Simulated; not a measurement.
Coulomb parameter of the 5f shell of the californium ion Cf2+ in the model configuration [Rn] 5f8 6d2, as a second difference U = [E(n + 1) + E(n - 1) - 2 E(n)] / (1)^2 with all orbitals relaxed. "Bare": the charge of the atom changes with n. "Screened": the 6d shell takes up the change at fixed total charge, which measures U(5f,5f) + U(6d,6d) - 2 U(5f,6d). All-electron calculation, scalar-relativistic Kohn-Sham, PBEsol, spin-unpolarised, spherical densities, finite nucleus; Fermi nuclear charge, rms radius 5.84 fm (estimated from 0.836 A^(1/3) + 0.57 fm). Program: a radial shooting solver on a logarithmic mesh with Libxc functionals.

| case | configuration | E - E(n) (eV) |
|---|---|---|
| start | [Rn] 5f8 6d2 | 0.000 |
| bare +1 | [Rn] 5f9 6d2 | -20.181 |
| bare -1 | [Rn] 5f7 6d2 | 34.449 |
| screened +1 | [Rn] 5f9 6d1 | -9.534 |
| screened -1 | [Rn] 5f7 6d3 | 12.602 |

U(bare) = 14.268 eV, U(screened by 6d) = 3.068 eV, against the Slater integral F0(5f,5f) = 22.540 eV with frozen orbitals.

Cost: 5 timed runs behind this took 0.23 to 0.25 s of wall time each (median 0.24 s), on one thread of Arm Neoverse N1. The hosts were shared with other jobs.
